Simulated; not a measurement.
The actinium ion Ac47+, 42 electrons, occupied as [Kr] 4d6.

All-electron calculation, non-relativistic Kohn-Sham, PBE, spin-polarised, spherical densities, point nucleus; open shells are filled with parallel spins first (spin-orbit coupling, left out, can overturn this in heavy ions); relativity is left out, which matters for an element this heavy. Program: a radial shooting solver on a logarithmic mesh with Libxc functionals.

Energy parts (hartree):
part                       energy
total                 -22222.6274
kinetic                22220.1835
electron-nucleus      -48952.8551
Hartree                 4830.0034
exchange-correlation    -319.9593

Orbitals (lengths in bohr, moments of r in powers of bohr; r(max) is where P^2 peaks; r(90%) holds 90 % of the orbital's charge):
orbital  occ.  eigenvalue (hartree)  <1/r>   r(max)      <r>  r(90%)
1s up       1             -3527.865  88.44  0.01128  0.01700  0.0302
1s down     1             -3527.860  88.44  0.01128  0.01700  0.0302
2s up       1             -675.6511  20.94  0.06111  0.07120   0.109
2s down     1             -675.4185  20.95  0.06110  0.07120   0.109
2p up       3             -655.6634  20.98  0.04732  0.06007  0.0968
2p down     3             -655.4841  20.99  0.04731  0.06006  0.0968
3s up       1             -227.3999  8.331   0.1646   0.1757   0.255
3s down     1             -227.2747  8.338   0.1646   0.1755   0.255
3p up       3             -218.0048  8.289   0.1543   0.1666   0.247
3p down     3             -217.8835  8.293   0.1543   0.1665   0.247
3d up       5             -200.7027  8.214   0.1204   0.1444   0.222
3d down     5             -200.5290  8.214   0.1204   0.1444   0.221
4s up       1             -105.8793  4.147   0.3425   0.3470   0.489
4s down     1             -105.4308  4.138   0.3425   0.3474   0.489
4p up       3             -101.5933  4.095   0.3372   0.3427   0.487
4p down     3             -101.1385  4.087   0.3373   0.3431   0.488
4d up       5             -93.92053  3.993   0.3200   0.3300   0.479
4d down     1             -93.45055  3.989   0.3201   0.3304   0.480

The highest occupied level is 4d down at -2542.9 eV. The density falls to 0.001 e/bohr^3 at r = 0.92 bohr. The electron density at the nucleus is 5.086e+05 e/bohr^3. Summed over all electrons, <r^2> = 2.356 bohr^2, which gives a Langevin (diamagnetic) susceptibility term of -1.87 x 10^-6 cm^3/mol. The spin density at the nucleus is -6.024 e/bohr^3 (1s -1.207, 2s -5.992, 3s -7.994, 4s 9.169). For comparison, the ionisation energy in NIST's Atomic Spectra Database is 2572 eV (theoretical). In exact Kohn-Sham theory the highest level is minus the ionisation energy, but local and semilocal functionals leave it too shallow, through self-interaction and a potential that decays too fast; potentials with the right tail come closer.

The calculation behind this took 0.13 s (wall time) on one thread (processor not recorded).
